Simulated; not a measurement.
Species: As23Ga23H52 rod of 10 cages, charge 0, multiplicity 1, gas phase. Level: PBE-D3(BJ)/def2-SVP.  1 Ha = 27.2114 eV.

```json
[
 {"state (all at the geometry of the parent)": "parent, N electrons", "total energy (Ha)": "-95703.06752"},
 {"state (all at the geometry of the parent)": "N − 1 electrons", "total energy (Ha)": "-95702.85639"},
 {"state (all at the geometry of the parent)": "N + 1 electrons", "total energy (Ha)": "-95703.15522"}
]
```

The Kohn–Sham HOMO–LUMO gap of the parent is 0.85 eV, and the atom farthest from the centroid lies 13.1 Å from it.

**Question.** Work out the vertical ionisation energy, the vertical electron affinity and the fundamental gap. Read what the fundamental gap exceeds the Kohn–Sham gap by as a charging energy e²/C, and give C and the radius of a conducting sphere of that capacitance.

**Answer.** IE = E(N − 1) − E(N) = 0.21113 Ha = 5.75 eV. EA = E(N) − E(N + 1) = 0.08770 Ha = 2.39 eV. Both are measured against an electron at rest far away. Fundamental gap IE − EA = 3.36 eV. The basis has no diffuse functions, which puts the anion too high, so the affinity is too small and the gap too large. Charging energy U = 3.36 − 0.85 = 2.51 eV. C = e²/U = 0.1602 aF·eV / 2.51 eV = 0.064 aF. A sphere has C = 4πε₀R, so R = 14.40 eV·Å / U = 5.7 Å, against 13.1 Å to the farthest nucleus. The reading is a model: it holds as far as a semilocal functional adds the electron as a classical charge, and a dielectric around the species lowers U.
